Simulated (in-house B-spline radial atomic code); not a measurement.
# Ionising the astatine ion At⁷⁺ with different functionals

Computed with an all-electron radial atomic-structure program (B-spline basis): scalar-relativistic (spin-free X2C) Hamiltonian, Fermi nucleus of rms radius 5.53912 fm, spin-polarised at highest spin, spherical fractional occupations for the functionals, and exact exchange of hybrids averaged over the configuration. The ionisation energy is the difference of two self-consistent energies, [Xe] 4f14 5d10 → [Xe] 4f14 5d9, without Breit or QED terms; ε is the level of the shell that loses the electron (its least bound occupied spin orbital). There is no spin-orbit coupling in this Hamiltonian.

| method | rung | ΔSCF (eV) | -ε(5d) (eV) |
| --- | --- | --- | --- |
| PBE0 | global hybrid | 132.82 | 125.93 |
| B3LYP | global hybrid | 132.73 | 125.30 |
| TPSSh | global hybrid | 132.76 | 124.28 |
| M06-2X | global hybrid | 132.51 | 128.58 |
| BHandHLYP | global hybrid | 132.74 | 128.54 |
| r2SCAN0 | global hybrid | 133.24 | 126.43 |
| B97-1 | global hybrid | 132.76 | 125.42 |
| HSE06 | range-separated hybrid | 132.77 | 125.47 |
| wB97X | range-separated hybrid | 132.53 | 128.25 |
| CAM-B3LYP | range-separated hybrid | 132.66 | 127.25 |
| LC-wPBE | range-separated hybrid | 132.57 | 128.40 |

**Question.** Among the functionals, which spreads more, the ΔSCF values or the orbital energies?

**Answer.** The orbital energies: ΔSCF values span about 0.73 eV and the orbital energies 4.30 eV; here energy differences depend much less on the functional than eigenvalues do.

**Question.** How do they compare with the NIST value?

**Answer.** NIST lists 130 eV ± 2.1 (tabulated theory, ground level to ground level). Errors run from +2.41 to +3.14 eV; all lie within about twice that uncertainty, so the table can't rank the methods.

Time and hardware: 11 timed runs behind this took 0.49 to 2.2 s of wall time each (median 0.7 s), on one thread (processor not recorded).
